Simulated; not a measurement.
Consider the formal exchange of groups at the Se–C bond: `C=C([SeH])CN` + `C[SiH2]Br` → `[SeH][SiH2]Br` + `C=C(C)CN`.

Program: an electronic-structure code. Geometries: PBE0-D4/def2-TZVP. ΔE: electronic, gas phase. CCSD(T)/CBS adds triple-zeta CCSD(T) − MP2 to the extrapolated MP2 energy (def2 sets, frozen cores). Functionals use def2-TZVPP. For Br, Se outer-core shells are correlated without core-valence functions, which leaves a few kJ/mol of doubt a bond. Scalar relativity is left out up to krypton. Each species was taken in one conformer, which may not be the lowest.

```
         level  ΔE (kcal/mol)
       PBE0-D4          -14.0
MP2/def2-TZVPP          -12.2
 MP2/CBS(def2)          -13.3
CCSD/CBS(def2)          -14.6
```

(1) What does CCSD(T)/CBS give? (Estimate.)

Largest T1 diagnostic among the species: 0.010.

Answers

(1) The calculation gave: -13.9 kcal/mol. The listed levels differ from it by -0.1, 1.7, 0.6, -0.7 kcal/mol.

From PBE to PBE0 (25 % exact exchange), in def2-TZVPP and without D4, ΔE moves by −1.2 kcal/mol. In def2-TZVPP, CCSD(T) changes the Hartree–Fock value by +4.3 kcal/mol (the triples alone add +0.7 kcal/mol) and MP2 changes it by +4.9 kcal/mol.

CCSD(T)/CBS has its own doubt, a few kJ/mol and more with outer-core shells, so smaller differences from it don't rank the levels.

Wall-clock times of runs on species here (6 to 14 atoms): PBE0-D4/def2-TZVPP single point (4 runs), 1.2 to 4.7 s each; CCSD(T)/def2-TZVPP single point (4 runs), 24 s to 7.2 min each. They ran on 2 to 4 threads of Arm Neoverse V1 or Intel Xeon Platinum 8488C (where recorded). Some hosts were shared with other jobs. The program was a development build.
